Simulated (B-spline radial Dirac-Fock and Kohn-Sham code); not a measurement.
**Lr²²⁺: scattering cross sections and density moments**

System: the Lr²²⁺ ion, [Xe] 4f14 5d10 5f1 6s2.

These are calculated numbers from an atomic code on a B-spline grid; the model is Dirac-Fock densities.

- Sum of ⟨r⟩: 25.60 bohr
- Sum of ⟨r²⟩: 13.76 bohr²
- Sum of ⟨1/r⟩: 956.87 per bohr
- Langevin diamagnetic susceptibility: -10.9 × 10⁻⁶ cm³/mol
- Lamb shielding (α²/3)Σ⟨1/r⟩: 16980 ppm

Coherent scattering is the Thomson cross section weighted by f₀², without anomalous dispersion; incoherent scattering is Klein-Nishina weighted by S. The Lamb formula is the non-relativistic shielding expression. Electron correlation is left out. A dash stands where the photon energy is too low for the impulse approximation behind that column.

```csv
hν (keV),coherent (b),incoherent (b),incoherent per electron (b)
1,4329,–,–
2,4227,0.7703,0.00951
5,3642,3.620,0.0447
30,800.4,21.57,0.266
100,132.3,30.72,0.379
200,40.65,29.10,0.359
500,7.731,22.44,0.277
1000,2.081,16.80,0.207
```

Incoherent scattering overtakes coherent scattering between 200 and 500 keV.
